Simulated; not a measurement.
Reactions of `NC(O)(F)O[SiH3]`.

Computed with an electronic-structure code on PBE0-D4/def2-TZVP structures; ΔE is electronic, products minus reactants. CCSD(T)/CBS adds triple-zeta CCSD(T) − MP2 to the extrapolated MP2 energy (def2 sets, frozen cores). This one scheme is used for every species, atoms too. DFT in def2-TZVPP. No spin–orbit coupling; open shells (•) take unrestricted orbitals. Spin–orbit coupling would lower the free atoms: a little for C, F, O, Si. For Ge outer-core shells are correlated without core-valence functions, so the limit isn't a true one: a few kJ/mol of doubt a bond, and 10 to 20 or more in all where bonds break to atoms. Scalar relativity is left out up to krypton. Each species was taken in one conformer, which may not be the lowest.

```json
{"reaction": "`NC(O)(F)O[SiH3]` → `NC(O)(F)[SiH2]O`", "CCSD(T)/CBS(def2) (kJ/mol)": "?"}
{"reaction": "`NC(O)(F)O[SiH3]` + `[CH3][Al]([OH])[SiH3]` → `[CH3][Al]([SiH3])[O][SiH3]` + `NC(O)(O)F`", "CCSD(T)/CBS(def2) (kJ/mol)": "-27"}
{"reaction": "`NC(O)(F)O[SiH3]` → `NC(O)(O)[SiH2]F`", "CCSD(T)/CBS(def2) (kJ/mol)": "-33"}
{"reaction": "`NC(O)(F)O[SiH3]` + `[OH][Ge][Cl]` → `[SiH3][O][Ge][Cl]` + `NC(O)(O)F`", "CCSD(T)/CBS(def2) (kJ/mol)": "-15"}
{"reaction": "`NC(O)(F)O[SiH3]` + H₂O → `NC(O)(O)F` + `O[SiH3]`", "CCSD(T)/CBS(def2) (kJ/mol)": "?"}
{"reaction": "`NC(O)(F)O[SiH3]` + H₂ → `NC(F)O[SiH3]` + H₂O", "CCSD(T)/CBS(def2) (kJ/mol)": "?"}
{"reaction": "`NC(O)(F)O[SiH3]` → C• + F• + 6 H• + N• + 2 O• + Si•", "CCSD(T)/CBS(def2) (kJ/mol)": "4407"}
{"reaction": "`NC(O)(F)O[SiH3]` + H–F → `NC(F)(F)O[SiH3]` + H₂O", "CCSD(T)/CBS(def2) (kJ/mol)": "5"}
{"reaction": "`NC(O)(F)O[SiH3]` + H₂O → `OC(O)(F)O[SiH3]` + NH₃", "CCSD(T)/CBS(def2) (kJ/mol)": "6"}
{"reaction": "`NC(O)(F)O[SiH3]` → `NC(O)(O)F` + `[SiH2]`", "CCSD(T)/CBS(def2) (kJ/mol)": "317"}
```

Fill in the missing values. (Best estimate.)

The program gave: `NC(O)(F)O[SiH3]` → `NC(O)(F)[SiH2]O`: +3.6 kJ/mol; `NC(O)(F)O[SiH3]` + H₂O → `NC(O)(O)F` + `O[SiH3]`: -0.1 kJ/mol; `NC(O)(F)O[SiH3]` + H₂ → `NC(F)O[SiH3]` + H₂O: -44.3 kJ/mol.

Largest T1 diagnostic: 0.014, for `[SiH2]`.

Wall-clock times of runs on species here (2 to 14 atoms): PBE0-D4/def2-TZVPP single point (17 runs), 0.05 to 8.5 s each; PBE0-D4/def2-TZVP relaxation (17 runs), 0.15 s to 3.7 min each; PBE0-D4/def2-TZVP vibrational analysis (12 runs), 0.15 s to 2.7 min each; CCSD(T)/def2-TZVPP single point (17 runs), 0.1 s to 8.2 min each. They ran on 2 to 4 threads of various AMD EPYC, Arm Neoverse and Intel Xeon processors (where recorded). Some hosts were shared, and the program was a development build.
